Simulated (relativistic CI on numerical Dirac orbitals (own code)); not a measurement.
# Hs³³⁺: q coefficients and field-shift factors

These numbers are calculated, not measured: Dirac-Coulomb-Breit CI, KLI orbitals optimised for each configuration, derivatives by finite differences, unscaled Slater integrals, QED left out (own radial code, finite nucleus).

Configurations in the expansion (outside the closed core [Kr] 4d10 4f14): 5s²5p⁶5d⁷, 5s²5p⁶5d⁶5f, 5s²5p⁵5d⁸, 5s²5p⁴5d⁹, 5s²5p⁶5d⁶6s, 5s5p⁶5d⁸, 5s²5p⁶5d⁵6s², 5p⁶5d⁹. Levels of other configurations are missing.

With x = (α/α₀)² − 1 an excitation energy changes as ω = ω₀ + qx; K = 2q/ω₀ is the relative enhancement. Terms are leading LS components, so labels can repeat. The field-shift factor is F = δν/δ⟨r²⟩ for the transition from the lowest level.

Lowest level 5s²5p⁶5d⁷ ⁴F9/2.

```
           Level  ω₀ (cm⁻¹)  q (cm⁻¹)  F (GHz/fm²)
 5s²5p⁶5d⁷ ²P3/2      27955     678.8       -0.679
 5s²5p⁶5d⁷ ²D5/2      46972      3950          3.2
 5s²5p⁶5d⁷ ⁴F7/2     232360    246700         73.9
 5s²5p⁶5d⁷ ⁴F9/2     251715    244200         74.1
 5s²5p⁶5d⁷ ⁴P3/2     254834    246800         77.3
 5s²5p⁶5d⁷ ⁴P5/2     261394    248900           78
 5s²5p⁶5d⁷ ²P1/2     263737    246900         71.8
5s²5p⁶5d⁷ ²H11/2     275442    244400         76.6
 5s²5p⁶5d⁷ ²F7/2     289477    247600         78.9
 5s²5p⁶5d⁷ ²F5/2     297145    243100         80.3
 5s²5p⁶5d⁷ ²D3/2     341333    246900         82.1
 5s²5p⁶5d⁷ ⁴F5/2     483447    491700          148
 5s²5p⁶5d⁷ ⁴P3/2     492664    493700          147
```

At this charge energies of transitions that change n are usually good to better than 1 %, and those within a shell (Δn = 0) to a few per cent. Terms inside the open d or f shell come out 10 to 20 % too wide with unscaled integrals.

(1) Which transition from the lowest level has the largest |K|?

Answers

(1) 5s²5p⁶5d⁷ ⁴F7/2 at 232360 cm⁻¹, K = 2.12.
